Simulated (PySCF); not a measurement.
**Working out the ionisation energy of Ra**

Ra [Rn] 7s2 (1S) → Ra⁺ [Rn] 7s1 (2S). Computed with PySCF 2.14 in aug-cc-pwCVTZ-X2C, with the spin-free X2C one-electron Hamiltonian (Gaussian nucleus). Frozen: [Xe] 4f14 5d10. Energies in hartree (1 hartree = 27.21139 eV):

| part | Ra (lower) | Ra⁺ (upper) |
| --- | --- | --- |
| UHF | -24971.724049 | -24971.565046 |
| CCSD correlation | -0.195699 | -0.166791 |
| (T) | -0.007998 | -0.005086 |

**Question.** What does Hartree-Fock give?

**Answer.** (-24971.565046) − (-24971.724049) = 0.159003 hartree = 4.327 eV.

**Question.** What do CCSD and CCSD(T) give?

**Answer.** The CCSD correlation energies differ by 0.028908 hartree = 0.787 eV and the triples by 0.002912 hartree = 0.079 eV, so CCSD gives 5.114 eV and CCSD(T) 5.193 eV.

Measured between the centres of the two terms (NIST): 5.278 eV, so CCSD(T) (valence and next inner shell) is off by -0.085 eV.

What remains against the reference includes basis incompleteness, the frozen core and higher excitations.
